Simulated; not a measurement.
The numbers below are computed, except where a source is named.
All-electron atom: Pa7+ in [Hg] 6p4 (the NIST ground configuration).

Level of theory: scalar-relativistic Kohn-Sham, PBE, spin-unpolarised, spherical densities, finite nucleus; Fermi nuclear charge, rms radius 5.6995 fm (a radial shooting solver on a logarithmic mesh with Libxc functionals).

Energy parts (hartree):
| part | energy |
|---|---|
| total | -27180.3547 |
| kinetic | 31785.4376 |
| electron-nucleus | -68375.6484 |
| Hartree | 9869.2662 |
| exchange-correlation | -459.4101 |

Orbitals (lengths in bohr, moments of r in powers of bohr; <r^-3> diverges for s and p1/2; r(max) is where P^2 peaks):
orbital,occ.,eigenvalue (hartree),r(max),<r^-3>
1s,2,-4151.799,0.008291,-
2s,2,-775.7625,0.04913,-
2p,6,-647.8723,0.04184,45340
3s,2,-197.5522,0.1390,-
3p,6,-161.9253,0.1414,10950
3d,10,-130.3812,0.1156,1229
4s,2,-52.36242,0.3096,-
4p,6,-40.70903,0.3304,2862
4d,10,-28.76718,0.3336,292.1
4f,14,-16.04802,0.2907,64.84
5s,2,-13.99435,0.6458,-
5p,6,-10.39983,0.7166,671.8
5d,10,-6.54248,0.8106,56.47
6s,2,-4.53853,1.343,-
6p,4,-3.52816,1.550,146.9

The highest occupied level is 6p at -96.006 eV. Summed over all electrons, <r^2> = 35.66 bohr^2, which gives a Langevin (diamagnetic) susceptibility term of -28.2 x 10^-6 cm^3/mol. The electron density at the nucleus is 6.298e+06 e/bohr^3 (large components only).

The run behind this took 0.12 s of wall time on one thread (processor not recorded).
